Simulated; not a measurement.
input.yaml

```yaml
crystal:
  periodic: [false, false, false]
  atoms:
    - { symbol: Al, position_ang: [0.0, 0.0, 0.0] }
    - { symbol: F, position_ang: [0.0, 0.0, 1.94] }
    - { symbol: "N", position_ang: [1.6627, 0.0, -0.96] }
    - { symbol: H, position_ang: [2.1293, -0.9179, -1.2118] }
    - { symbol: H, position_ang: [2.1141, 0.9179, -1.2382] }
    - { symbol: O, position_ang: [-1.5415, 0.0, -0.89] }
    - { symbol: H, position_ang: [-2.0512, -0.8467, -0.6815] }
    - { symbol: H, position_ang: [0.0, 0.0, 3.16] }
magnetization:
  spin_polarized: true
  initial_magnetization: 1
basis:
  gaussian: { orbitals: def2-SVP }
hamiltonian:
  xc: r2scanh
  dispersion: d4
relax:
  f_tol: 0.15
  max_steps: 25
  restrain:
    - { distance: [1, 7], at: 0.92, k: 30.0 }
    - { distance: [0, 1], at: 2.89, k: 30.0 }
```

Launched with:

```bash
$ dft run input.yaml --threads 4 --pin off --max-ram 5120MiB --backend cpu --events-out ev --progress --plain --runs-dir out
```

Hardware: 4 threads of Intel(R) Xeon(R) 6975P-C (Granite Rapids), on a shared host.

Problem. Roughly how long does this run take, and how much memory?

Solution. 24 s, with a peak of 0.31 GiB, for 25 ionic steps.
